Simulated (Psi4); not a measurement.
H$_{4}$Al$_{2}$Br$_{2}$, singlet, at a GFN2-xTB geometry (such geometries of metal compounds can be far from the true shape); HF/def2-SVP in Psi4 1.11.

Input for Psi4:
```
memory 2 GB

molecule mol {
0 1
  Al    1.642276    0.010345    0.004045
  Al   -1.642220   -0.010356   -0.014179
  Br   -0.011294    1.791732    0.000344
  H     2.309321    0.016102    1.384940
  H     2.311322    0.013001   -1.376158
  Br    0.011268   -1.791727    0.004384
  H    -2.324566   -0.013104    1.359229
  H    -2.295890   -0.016036   -1.401721
}

set basis def2-svp
set reference rhf
set scf_type pk
set puream true
set d_convergence 1e-8

energy('scf')
print_variables()
```

The log (banner, timings and long lists left out):

```
   => Loading Basis Set <=

    Name: DEF2-SVP
    Role: ORBITAL
    Keyword: BASIS

         ---------------------------------------------------------
                                   SCF
               by Justin Turney, Rob Parrish, Andy Simmonett
                          and Daniel G. A. Smith
                              RHF Reference
         ---------------------------------------------------------

  ==> Geometry <==

    Molecular point group: c1
    Full point group: C1

    Geometry (in Angstrom), charge = 0, multiplicity = 1:

       Center              X                  Y                   Z               Mass
    ------------   -----------------  -----------------  -----------------  -----------------
         AL           1.642277632978     0.010344719664     0.003740496982    26.981538530000
         AL          -1.642218367022    -0.010356280336    -0.014483503018    26.981538530000
         BR          -0.011292367022     1.791731719664     0.000039496982    78.918337600000
         H            2.309322632978     0.016101719664     1.384635496982     1.007825032230
         H            2.311323632978     0.013000719664    -1.376462503018     1.007825032230
         BR           0.011269632978    -1.791727280336     0.004079496982    78.918337600000
         H           -2.324564367022    -0.013104280336     1.358924496982     1.007825032230
         H           -2.295888367022    -0.016036280336    -1.402025503018     1.007825032230

  Running in c1 symmetry.

  Rotational constants: A =      0.09647  B =      0.03277  C =      0.02502 [cm^-1]
  Rotational constants: A =   2891.98766  B =    982.44657  C =    750.05562 [MHz]
  Nuclear repulsion =  675.517489071961222

  Charge       = 0
  Multiplicity = 1
  Electrons    = 100
  Nalpha       = 50
  Nbeta        = 50

  ==> Algorithm <==

  SCF Algorithm Type is PK.
  DIIS enabled.
  MOM disabled.
  Fractional occupation disabled.
  Guess Type is SAD.
  Energy threshold   = 1.00e-06
  Density threshold  = 1.00e-08
  Integral threshold = 1.00e-12

  ==> Primary Basis <==

  Basis Set: DEF2-SVP
    Blend: DEF2-SVP
    Number of shells: 52
    Number of basis functions: 120
    Number of Cartesian functions: 128
    Spherical Harmonics?: true
    Max angular momentum: 2

  ==> Integral Setup <==

  Using in-core PK algorithm.
   Calculation information:
      Number of atoms:                   8
      Number of AO shells:              52
      Number of primitives:            116
      Number of atomic orbitals:       128
      Number of basis functions:       120

      Integral cutoff                 1.00e-12
      Number of threads:                 1

  Performing in-core PK
  Using 52714860 doubles for integral storage.
  We computed 725734 shell quartets total.
  Whereas there are 950131 unique shell quartets.

  ==> DiskJK: Disk-Based J/K Matrices <==

    J tasked:                  Yes
    K tasked:                  Yes
    wK tasked:                  No
    Schwarz Cutoff:          1E-12

  Minimum eigenvalue in the overlap matrix is 1.2218206994E-02.
  Reciprocal condition number of the overlap matrix is 2.6743147877E-03.
    Using symmetric orthogonalization.

  ==> Pre-Iterations <==

  SCF Guess: Superposition of Atomic Densities via on-the-fly atomic UHF (no occupation information).

   -------------------------
    Irrep   Nso     Nmo
   -------------------------
     A        120     120
   -------------------------
    Total     120     120
   -------------------------

  ==> Iterations <==

                        Total Energy        Delta E     RMS |[F,P]|

   @RHF iter SAD: -5626.60807993954677   -5.62661e+03   0.00000e+00
   @RHF iter   1: -5630.01708300065911   -3.40900e+00   1.21564e-02 ADIIS/DIIS
   @RHF iter   2: -5630.27333262484808   -2.56250e-01   6.27420e-03 ADIIS/DIIS
   @RHF iter   3: -5630.35396347407368   -8.06308e-02   2.16190e-04 ADIIS/DIIS
   @RHF iter   4: -5630.35433180912787   -3.68335e-04   2.84630e-05 DIIS
   @RHF iter   5: -5630.35434581919708   -1.40101e-05   9.02916e-06 DIIS
   @RHF iter   6: -5630.35434706613069   -1.24693e-06   1.64462e-06 DIIS
   @RHF iter   7: -5630.35434711477592   -4.86452e-08   2.86527e-07 DIIS
   @RHF iter   8: -5630.35434711682683   -2.05091e-09   5.79279e-08 DIIS
   @RHF iter   9: -5630.35434711690596   -7.91260e-11   9.29722e-09 DIIS
  Energy and wave function converged.

  ==> Post-Iterations <==

    Orbital Energies [Eh]
    ---------------------

    Doubly Occupied:

       1A   -490.005671     2A   -490.005653     3A    -65.175007
       4A    -65.175002     5A    -58.546176     6A    -58.546173
       7A    -58.546141     8A    -58.546131     9A    -58.545688
      10A    -58.545667    11A    -58.487372    12A    -58.487316
      13A     -9.866975    14A     -9.866973    15A     -7.479215
      16A     -7.479213    17A     -7.479042    18A     -7.479041
      19A     -7.475521    20A     -7.475520    21A     -4.921378
      22A     -4.921375    23A     -3.239509    24A     -3.239487
      25A     -3.239025    26A     -3.238986    27A     -3.236753
      28A     -3.236748    29A     -3.221624    30A     -3.221622
      31A     -3.221365    32A     -3.221356    33A     -3.217862
      34A     -3.217852    35A     -3.217731    36A     -3.217729
      37A     -3.216706    38A     -3.216705    39A     -1.061593
      40A     -1.039107    41A     -0.611936    42A     -0.605645
      43A     -0.514113    44A     -0.508341    45A     -0.496828
      46A     -0.473245    47A     -0.460210    48A     -0.451698
      49A     -0.449722    50A     -0.415130

    Virtual:

      51A      0.078893    52A      0.112040    53A      0.117935
      54A      0.143766    55A      0.171836    56A      0.186564
      57A      0.193806    58A      0.206242    59A      0.244730
      60A      0.256661    61A      0.350000    62A      0.357741
      63A      0.405790    64A      0.417253    65A      0.422033
      66A      0.447267    67A      0.474450    68A      0.483977
      69A      0.525584    70A      0.561376    71A      0.608555
      72A      0.613418    73A      0.634547    74A      0.635054
      75A      0.644587    76A      0.669446    77A      0.686478
      78A      0.719443    79A      0.735964    80A      0.740801
      81A      0.773468    82A      0.798332    83A      0.808737
      84A      0.820832    85A      0.874700    86A      0.897013
      87A      0.917701    88A      0.923904    89A      0.930643
      90A      1.005009    91A      1.058427    92A      1.070980
      93A      1.114623    94A      1.143914    95A      1.232531
      96A      1.269463    97A      1.291381    98A      1.322276
      99A      1.803804   100A      1.817569   101A      1.818521
     102A      1.845787   103A      1.897344   104A      1.905294
     105A      1.915792   106A      1.934130   107A      2.306302
     108A      2.326914   109A      2.465239   110A      2.465794
     111A      3.886136   112A      3.886309   113A      3.898073
     114A      3.935089   115A      3.940645   116A      3.943761
     117A      3.987006   118A      4.025266   119A      4.084567
     120A      4.126228

    Final Occupation by Irrep:
              A
    DOCC [    50 ]
    NA   [    50 ]
    NB   [    50 ]

  @RHF Final Energy: -5630.35434711690596

   => Energetics <=

    Nuclear Repulsion Energy =            675.5174890719612222
    One-Electron Energy =               -9188.2139247284612793
    Two-Electron Energy =                2882.3420885395948972
    Total Energy =                      -5630.3543471169050463

Computation Completed

Properties will be evaluated at   0.000000,   0.000000,   0.000000 [a0]

Properties computed using the SCF density matrix

 Multipole Moments:

 ------------------------------------------------------------------------------------
     Multipole            Electronic (a.u.)      Nuclear  (a.u.)        Total (a.u.)
 ------------------------------------------------------------------------------------

 L = 1.  Multiply by 2.5417464519 to convert [e a0] to [Debye]
 Dipole X            :         -0.0003311            0.0003180           -0.0000131
 Dipole Y            :          0.0000654           -0.0000624            0.0000030
 Dipole Z            :          0.0596226           -0.0574898            0.0021328
 Magnitude           :                                                    0.0021329

 ------------------------------------------------------------------------------------

  Variable Map:
  ----------------------------------------------------------------------------
  "CURRENT ENERGY"           =>   -5630.354347116906
  "CURRENT REFERENCE ENERGY" =>   -5630.354347116906
  "DD SOLVATION ENERGY"      =>       0.000000000000
  "HF KINETIC ENERGY"        =>    5630.415346684027
  "HF POTENTIAL ENERGY"      =>  -11260.769693800932
  "HF TOTAL ENERGY"          =>   -5630.354347116905
  "HF VIRIAL RATIO"          =>       1.999989166063
  "NUCLEAR REPULSION ENERGY" =>     675.517489071961
  "ONE-ELECTRON ENERGY"      =>   -9188.213924728461
  "PCM POLARIZATION ENERGY"  =>       0.000000000000
  "PE ENERGY"                =>       0.000000000000
  "SCF ITERATION ENERGY"     =>   -5630.354347116906
  "SCF ITERATIONS"           =>       9.000000000000
  "SCF TOTAL ENERGY"         =>   -5630.354347116906
  "TWO-ELECTRON ENERGY"      =>    2882.342088539595

  Array Variable Map:
  ----------------------------------------------------------------------------
  "CURRENT DIPOLE"           =>      -0.000013104928 ... 0.002132819742 1 by 3
  "SCF DIPOLE"               =>      -0.000013104928 ... 0.002132819742 1 by 3
  "SCF TOTAL ENERGIES"       =>   -5626.608079939547 ... -5630.354347116906 1 by 10
```
